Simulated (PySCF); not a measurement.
C$_{7}$H$_{8}$, charge +1, doublet, geometry from GFN2-xTB (a state made from the parent by changing its charge; the spin is typed, not shown lowest). Base run: CAMB3LYP/def2-SVP (PySCF).

PySCF was given this input:
```python
from pyscf import gto, scf, dft

mol = gto.Mole()
mol.atom = '''
    C     1.17486600   -0.47772752    0.64346424
    C     0.78808183    0.81384632    0.85974479
    C    -0.27270495    1.14091680   -0.16480281
    C    -1.32582170    0.24940099    0.45008430
    C    -0.93903754   -1.04217285    0.23380375
    C     0.36763190   -0.99733600   -0.52286403
    C     0.18725884    0.28323646   -1.35653456
    H     1.88225086   -1.06032231    1.20773834
    H     1.12040016    1.48369710    1.63374723
    H    -0.52038085    2.18306297   -0.32266910
    H    -2.18604264    0.60082512    0.99298053
    H    -1.42419194   -1.94319429    0.56697164
    H     0.70397232   -1.90537355   -1.00729843
    H    -0.57381316    0.18453533   -2.12817486
    H     1.11615896    0.63578433   -1.80066947
'''
mol.basis = 'def2-svp'
mol.charge = 1
mol.spin = 1
mol.verbose = 4
mol.build()

mf = dft.UKS(mol)
mf.xc = 'camb3lyp'
mf.kernel()
mf.analyze()
```

Variants of this job, named by their change:

```csv
change,ΔE vs base (mEh),fitting functions,outcome
base,0.000,-,converged
auxbasis = autoaux,-0.069,977,converged
auxbasis = default (with mf = mf.density_fit()),-0.077,669,converged
auxbasis = cc-pvtz-jkfit,-0.083,793,converged
auxbasis = cc-pvqz-jkfit,-0.052,1150,converged
"exchange = seminumerical (SGX) (with mf = sgx.sgx_fit(mf, auxbasis='def2-universal-jfit'); with mf.with_df.dfj = True)",-,-,cut at the time limit
auxbasis = cc-pvdz-jkfit,-0.146,674,converged
auxbasis = def2-universal-jkfit,-0.077,669,converged
auxbasis = cc-pvtz-ri,-0.551,807,converged
auxbasis = def2-tzvp-ri,-0.334,652,converged
```

A fitting set is made for a task (jfit for Coulomb, jkfit for Coulomb and exchange, ri for correlation) and for a family of orbital bases.

Open shells are given as the SCF converged; they aren't shown to be the lowest states, and a large step between rows can be another state.
